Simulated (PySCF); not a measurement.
## ²⁹Si shieldings along a series

GIAO PBE0/pcSseg-1 on GFN2-xTB geometries (PySCF 2.14.0 with density-fitted response routines, gas phase, non-relativistic):

| SMILES | IAO charge (e) of Si | σ(Si) (ppm) |
| --- | --- | --- |
| C#CC[C@@H](CC(F)F)N[SiH3] | 0.744 | 405.9 |
| C#CC[C@H](CC)N[SiH3] | 0.745 | 407.7 |
| C#CC[C@H](CCC#N)N[SiH3] | 0.744 | 405.3 |
| C#CC[C@@H](CC#N)N[SiH3] | 0.747 | 406.8 |
| C#CC[C@@H](CN=C)N[SiH3] | 0.728 | 418.1 |
| C#CC[C@H](CN)N[SiH3] | 0.727 | 419.1 |
| C#CC[C@H](CC#CC)N[SiH3] | 0.728 | 418.9 |
| C#CCC(CC#C)N[SiH3] | 0.744 | 408.4 |
| C#CC[C@@H](C/C=N\C)N[SiH3] | 0.746 | 407.9 |
| C#CC[C@H](CNC)N[SiH3] | 0.745 | 407.4 |
| C#CC[C@H](CC(C)=S)N[SiH3] | 0.748 | 408.5 |

Q: Fit σ(Si) as a line in the IAO charge of Si. How well does it hold?

A: σ = 872.8 − 624.5 x, with x in e; correlation -0.96, rms deviation 1.5 ppm, largest 2.9 ppm at `C#CC[C@H](CCC#N)N[SiH3]`. A charge says how many electrons sit at the atom, not how easily they circulate, so such a line holds only within like compounds.

Q: A further member, `C#CC[C@@H](CCF)N[SiH3]`, has x = 0.744. What does the line predict, and what does the calculation give?

A: The line gives 408.2 ppm; the calculation 407.2 ppm, a difference of -1.0 ppm, within the usual scatter of the fit.

Cost: 12 timed runs behind this (PBE0/pcSseg-1 NMR shielding; inputs of 19 to 24 atoms) needed 73 s to 3 min of wall time each (median 1.7 min), on one thread of Arm Neoverse N1. The hosts were shared with other jobs.
